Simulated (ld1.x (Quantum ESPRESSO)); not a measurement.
## Pseudopotential generation for uranium (U): TM, PBE, fully relativistic.

```json
{"Element": "uranium (U)", "Generator": "ld1.x (Quantum ESPRESSO) 7.5", "Type": "norm-conserving Troullier–Martins (Kleinman–Bylander form)", "Functional": "PBE", "Relativity": "fully relativistic", "Frozen core": "[Xe] 4f14 5d10", "Valence charge": "14", "Reference configuration": "5f3 6s2 6p6 6d0 7s0 7p0 (charge +3)", "Partial waves": "6s (bound): rc 1.90 bohr; 6p (bound): rc 2.45 bohr; 6d (bound, empty): rc 3.05 bohr; 5f (bound): rc 1.40 bohr", "Local potential": "all-electron potential smoothed inside 1.10 bohr (lloc = -1)", "Core correction": "Bessel-smoothed model core, default radius (core density twice the valence density)"}
```

Open shells are filled in proportion to 2j + 1 (rel_dist='average').

All-electron outer shells of the reference configuration (PBE, scalar-relativistic, ld1.x):

```json
{"shell": "5p", "level (eV)": "-229.84", "outermost node (bohr)": "0.41", "outermost maximum (bohr)": "0.71"}
{"shell": "5d", "level (eV)": "-121.62", "outermost node (bohr)": "0.43", "outermost maximum (bohr)": "0.80"}
{"shell": "6s", "level (eV)": "-70.48", "outermost node (bohr)": "0.78", "outermost maximum (bohr)": "1.35"}
{"shell": "6p", "level (eV)": "-45.51", "outermost node (bohr)": "0.89", "outermost maximum (bohr)": "1.61"}
{"shell": "5f", "level (eV)": "-25.72", "outermost node (bohr)": "0.44", "outermost maximum (bohr)": "1.05"}
{"shell": "6d", "level (eV)": "-22.26", "outermost node (bohr)": "1.07", "outermost maximum (bohr)": "2.21"}
{"shell": "7s", "level (eV)": "-21.84", "outermost node (bohr)": "1.72", "outermost maximum (bohr)": "3.05"}
{"shell": "7p", "level (eV)": "-15.94", "outermost node (bohr)": "2.10", "outermost maximum (bohr)": "3.77"}
```

What the tests gave:

```json
{"Configuration tests": "5 of 7 tests not solved or not reliable; not counted: 5f2 6s2 6p6 6d2 7s2 7p0 (solver errors, printed error -1407 eV); 5f3 6s2 6p6 6d1 7s2 7p0 (solver errors, printed error -1404 eV); 5f2 6s2 6p6 6d2 7s1 7p0 (solver errors, printed error -3.0 eV); 2 more"}
```

An occupied level of the Bessel-basis test differs from the generator's by 0.04 Ry, so cutoffs and ghosts were not judged.

Generation and tests took about 4.4 s on one core of a shared server CPU.
